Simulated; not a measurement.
Problem. These are the eigenvalues of the occupied orbitals of an atom or ion with whole-number occupations (hartree). Calculated with a radial shooting solver on a logarithmic mesh with Libxc functionals: Dirac Kohn-Sham, PBE, spin-unpolarised, spherical densities, finite nucleus; Fermi nuclear charge, rms radius of each element as measured or else 0.836 A^(1/3) + 0.57 fm.

| orbital | eigenvalue |
|---|---|
| 1s1/2 | -5493.658 |
| 2s1/2 | -1069.292 |
| 2p1/2 | -1036.740 |
| 2p3/2 | -798.3756 |
| 3s1/2 | -278.9059 |
| 3p1/2 | -263.5653 |
| 3p3/2 | -207.1819 |
| 3d3/2 | -183.0725 |
| 3d5/2 | -172.4130 |
| 4s1/2 | -75.56947 |
| 4p1/2 | -68.34510 |
| 4p3/2 | -52.90463 |
| 4d3/2 | -41.52800 |
| 4d5/2 | -38.81962 |
| 4f5/2 | -23.82688 |
| 4f7/2 | -23.06571 |
| 5s1/2 | -18.02425 |
| 5p1/2 | -14.99402 |
| 5p3/2 | -10.93337 |
| 5d3/2 | -6.50538 |
| 5d5/2 | -5.90993 |
| 6s1/2 | -3.09779 |
| 6p1/2 | -2.17817 |
| 6p3/2 | -1.53847 |
| 5f5/2 | -1.03317 |
| 5f7/2 | -0.94460 |
| 6d3/2 | -0.60142 |
| 6d5/2 | -0.56260 |

Which element is it, and in what charge state? The configuration may be excited. Open shells, if any, are shared by 2j + 1.

Solution. Z = 102, nobelium, charge +2: No2+ in [Hg] 5f14 6p4 6d2. The list shows which subshells hold electrons but not how many an open one holds; the 1s level, -5493.7 hartree, gives Z - s = 104.8 by -(Z - s)^2/2, which with screening and relativity narrows Z to a few neighbours, and the depths of the outer levels then fix element, charge and occupations together.

Timing: the calculation behind this needed 0.18 s on one thread (processor not recorded).
